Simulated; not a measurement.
Results of a calculation; reference values are marked as such.
All-electron atom: Md65+ in [Kr]. Code: a radial shooting solver on a logarithmic mesh with Libxc functionals. Model: Dirac Kohn-Sham, PBE, spin-unpolarised, spherical densities, finite nucleus; Fermi nuclear charge, rms radius 5.89 fm (estimated from 0.836 A^(1/3) + 0.57 fm).

Spin-orbit splittings of the eigenvalues, e(l+1/2) - e(l-1/2), with zeta = 2 splitting/(2l+1) and mean radii in bohr:

| shell | occ. | splitting (eV) | zeta (eV) | <r> j=l-1/2 | <r> j=l+1/2 |
|---|---|---|---|---|---|
| 2p | 6 | 6170 | 4114 | 0.03873 | 0.05022 |
| 3p | 6 | 1507 | 1005 | 0.1171 | 0.1365 |
| 3d | 10 | 291.6 | 116.6 | 0.1168 | 0.1223 |
| 4p | 6 | 517.7 | 345.1 | 0.2459 | 0.2738 |
| 4d | 0 | 102.0 | 40.82 | 0.2598 | 0.2671 |

The run behind this needed 0.09 s (wall time) on one thread (processor not recorded).
